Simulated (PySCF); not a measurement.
Point-charge models of `C[S@@](=O)c1ccon1` against its computed dipole.

Coordinates (GFN2-xTB, Å) and charges (e) from the PBE0/pcSseg-1 density (PySCF):

| atom | x | y | z | Mulliken | IAO | Hirshfeld | ESP-fitted |
| --- | --- | --- | --- | --- | --- | --- | --- |
| C1 | -2.108 | -0.355 | 0.645 | -0.3904 | -0.5735 | -0.1284 | -0.2654 |
| S2 | -1.139 | -1.001 | -0.787 | +0.7305 | +1.1442 | +0.3585 | +0.2302 |
| O3 | -1.466 | -0.158 | -1.935 | -0.6095 | -0.9011 | -0.3599 | -0.4238 |
| C4 | 0.427 | -0.339 | -0.160 | -0.0628 | -0.0927 | +0.0041 | +0.4278 |
| C5 | 1.332 | 0.499 | -0.857 | -0.2284 | -0.2440 | -0.0860 | -0.3700 |
| C6 | 2.354 | 0.653 | 0.032 | +0.2463 | +0.0392 | +0.0353 | +0.0934 |
| O7 | 2.091 | -0.031 | 1.148 | -0.2618 | -0.1272 | -0.0179 | -0.0543 |
| N8 | 0.896 | -0.646 | 1.021 | -0.1407 | -0.1425 | -0.1143 | -0.3626 |
| H9 | -1.679 | -0.776 | 1.546 | +0.1628 | +0.1760 | +0.0490 | +0.0867 |
| H10 | -3.138 | -0.675 | 0.519 | +0.1555 | +0.1679 | +0.0559 | +0.1615 |
| H11 | -2.057 | 0.729 | 0.652 | +0.1589 | +0.1691 | +0.0529 | +0.1256 |
| H12 | 1.206 | 0.905 | -1.837 | +0.1124 | +0.1949 | +0.0685 | +0.1981 |
| H13 | 3.277 | 1.196 | -0.004 | +0.1274 | +0.1895 | +0.0824 | +0.1527 |

Compute μ = Σ q r for each scheme (1 e·Å = 4.803 D) and compare with the dipole of the full density.

The full density gives (1.08, 0.89, 1.01) D, 1.73 D in size; dipole vectors point from the negative to the positive end.

```json
{"scheme": "Mulliken", "μx": "-0.36", "μy": "-0.92", "μz": "1.68", "size (D)": "1.95", "share of the full size (%)": "113", "angle to the full dipole (°)": "81"}
{"scheme": "IAO", "μx": "1.19", "μy": "-2.37", "μz": "2.48", "size (D)": "3.63", "share of the full size (%)": "210", "angle to the full dipole (°)": "74"}
{"scheme": "Hirshfeld", "μx": "0.99", "μy": "-0.39", "μz": "1.35", "size (D)": "1.72", "share of the full size (%)": "100", "angle to the full dipole (°)": "45"}
{"scheme": "ESP-fitted", "μx": "1.05", "μy": "0.84", "μz": "1.07", "size (D)": "1.72", "share of the full size (%)": "99", "angle to the full dipole (°)": "3"}
```

Which set comes closest?

Length of the difference vector: ESP-fitted 0.08 D, Hirshfeld 1.32 D, Mulliken 2.41 D, IAO 3.58 D. Closest: ESP-fitted. ESP charges are fitted to the potential around the molecule, whose slowest-falling term is the dipole's. 

What is left for the Hirshfeld atoms' own dipoles?

The shares of the density sum to the whole, so what Σ q r misses lies in dipoles about the nuclei. The atomic dipoles sum to (1.08, 0.89, 1.01) − (0.99, -0.39, 1.35) = (0.09, 1.28, -0.34) D, 1.32 D in size.

With the origin at the mean of the coordinates, (0.000, 0.000, -0.001) Å, which are the largest single terms, by size, of the Mulliken dipole along the direction of the full one?

O3 +6.24, S2 -5.92, O7 -2.47, C6 +2.16, C1 +2.10 D; all 13 atoms together +0.29 D. The single terms depend on the origin, their sum doesn't.

Give the size of the full dipole in other units.

1.73 D = 0.680 au = 0.360 e·Å = 5.76 × 10⁻³⁰ C·m.

Isolated species at its GFN2-xTB geometry (one conformer only).

The values belong to the conformer `[CH3:1][S@@:2](=[O:3])[c:4]1[cH:5][cH:6][o:7][n:8]1`: C1–S2–C4–C5 -126°.

Run time: the PBE0/pcSseg-1 NMR shielding run behind this (13 atoms in its input) took 16 s (wall time) on one thread of AMD EPYC 9R14, with a peak memory of 0.75 GiB. The host was shared with other jobs.
